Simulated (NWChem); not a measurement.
|  | SMILES | formula | geometry optimised at |
|---|---|---|---|
| A | CC[SiH](F)Cl | C2H6ClFSi | PBE-D3(BJ)/def2-SVP |
| B | CB(O)O[SiH3] | CH7BO2Si | PBE0/def2-SVP |
| C | C=CCC=C | C5H8 | PBE0/def2-SVP |
| D | O=C=[N][AlH2] | CH2AlNO | PBE-D3(BJ)/def2-SVP |

Q: Rank by dipole moment, lowest first, as NWChem gives it at TPSS/6-311++G**. Flexible species stand in one conformer each, which need not be the lowest.

A: C (0.30 D), B (1.48 D), D (2.18 D), A (2.46 D)
